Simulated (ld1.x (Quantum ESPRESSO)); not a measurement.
# Scattering properties, TM potential for niobium

niobium (Nb), norm-conserving Troullier–Martins (Kleinman–Bylander form), made with ld1.x (Quantum ESPRESSO) 7.5 (LDA (PZ), scalar-relativistic). Core [Kr], reference 4d4 5s1 5p0. Waves: 5s (bound): rc 2.40 bohr; 5p (bound, empty): rc 4.20 bohr; 4f channel at 0.25 Ry: rc 3.15 bohr; 4d (bound): rc 2.05 bohr. Local part: the d channel. Core correction: a·sin(br)/r model core inside 1.05 bohr.

The phase is arctan(r·u′/u) with u = r·R(r), unwrapped; energies in Ry, scanned from -2 to 5 Ry. A pole is an energy at which the radial function vanishes at the test radius. The pseudo phase is shifted by a multiple of π to meet the all-electron one at the reference energy, and phase errors are pseudo minus all-electron; the curves can meet again beyond the range given. Levels narrower than the energy grid can be missing from the lists of poles. Where the grid stepped over a known ghost or core level, its pole and its step of π were put in at the level’s energy.

Question: For each channel, where are the poles, and over which energies does the pseudopotential scatter like the atom?

Answer:

| channel | radius (bohr) | reference energy (Ry) | poles, all-electron | poles, pseudo | unbroken range about the reference energy with phases within 0.05 rad | phase error 1 Ry above the reference energy (rad) |
| --- | --- | --- | --- | --- | --- | --- |
| s | 4.56 | -0.31 | -0.01, 2.48 | -0.01, 2.10, 4.32 | below 0.7 | -0.034 |
| p | 4.56 | -0.09 | 0.49, 3.11 | -1.17, 0.48, 2.84 | -1.2 to 1.3 | -0.006 |
| d | 4.56 | -0.24 | -0.18, 1.50, 4.34 | -0.18, 1.50, 4.37 | below 2.6 | +0.003 |
| f | 4.56 | 0.25 | 1.36, 3.18 | 1.37, 3.39 | below 1.9 | +0.003 |

Note: ghost states, extra bound levels that the all-electron valence spectrum of the same l lacks: s at -55.9 eV, p at -15.9 eV. A true bound ghost makes a file unfit for plane-wave use.

Phases in the s channel:

| E (Ry) | all-electron | pseudo |
| --- | --- | --- |
| -2.00 | 1.399 | 1.399 |
| -1.52 | 1.365 | 1.365 |
| -1.04 | 1.292 | 1.292 |
| -0.56 | 0.917 | 0.916 |
| -0.08 | -1.513 | -1.514 |
| 0.40 | -1.764 | -1.771 |
| 0.88 | -2.236 | -2.377 |
| 1.36 | -4.288 | -4.412 |
| 1.84 | -4.597 | -4.652 |
| 2.32 | -4.691 | -4.758 |
| 2.80 | -4.752 | -4.934 |
| 3.28 | -4.820 | -7.404 |
| 3.76 | -4.962 | -7.769 |
| 4.24 | -6.247 | -7.845 |
| 4.72 | -7.615 | -7.897 |

Run time: the run behind this took 1.5 s on one thread (processor not recorded).
